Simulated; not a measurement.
A geometry optimisation was started from the structure below. TiCl2(OSiH3) (intended: SMILES [SiH3][O][Ti]([Cl])[Cl]), flat 2D drawing taken as the geometry.

```xyz
8

Ti     1.7963     0.1070     0.0000
Cl     3.4270     1.0655     0.0000
Cl     1.8111    -1.7845     0.0000
O      0.1509     1.0399     0.0000
Si    -1.4798     0.0814     0.0000
H     -2.7499    -0.6652     0.0000
H     -2.2239     1.3473     0.0000
H     -0.7316    -1.1914     0.0000
```
Charge 0, spin multiplicity 2.

Q: Does this structure survive relaxation with PBE0/def2-TZVP, unrestricted as run, and what comes out?

A: After 16 energy evaluations the energy has fallen by 74.2 kcal/mol and the intended bonds are there. The end point (C2v): saddle of order 2, 1101i, 90i cm⁻¹. The lowest imaginary mode moves mainly H6, H7, H8. The symmetry of the start probably held the run here.
Followed downhill from there, the structure relaxes by a further 67.2 kcal/mol and now the bonds are those of the previous point (now against before: H–Si 1.48 against 1.51/1.53 Å; sorted bond angles differing by up to 71°, as the silicon goes from square-planar to tetrahedral). The end point (Cs): very flat minimum (lowest mode 6i cm⁻¹; its symmetry is not resolved).

Final geometry:
Bond lengths (Å): Ti1–Cl2 2.211, Ti1–Cl3 2.211, Ti1–O4 1.777, O4–Si5 1.652, Si5–H6 1.484, Si5–H7 1.483, Si5–H8 1.483; angles (°): Cl2–Ti1–Cl3 121.5, Cl2–Ti1–O4 119.2, Cl3–Ti1–O4 119.2, Ti1–O4–Si5 179.9, O4–Si5–H6 108.8, O4–Si5–H7 109.0, O4–Si5–H8 109.0, H6–Si5–H7 110.0, H6–Si5–H8 110.0, H7–Si5–H8 110.0.

At the end point <S²> = 0.75. The multiplicity was held at 2; other spin states were not compared, and one may lie lower. Bonds are judged by distance (1.2 times the sum of covalent radii, 1.32 for bridging hydrogen, 1.5 where pieces are held stiffly; atoms across a flat four-ring of two O, N, S or halogen bridges, and doubly bridged s-block atoms, are not joined).
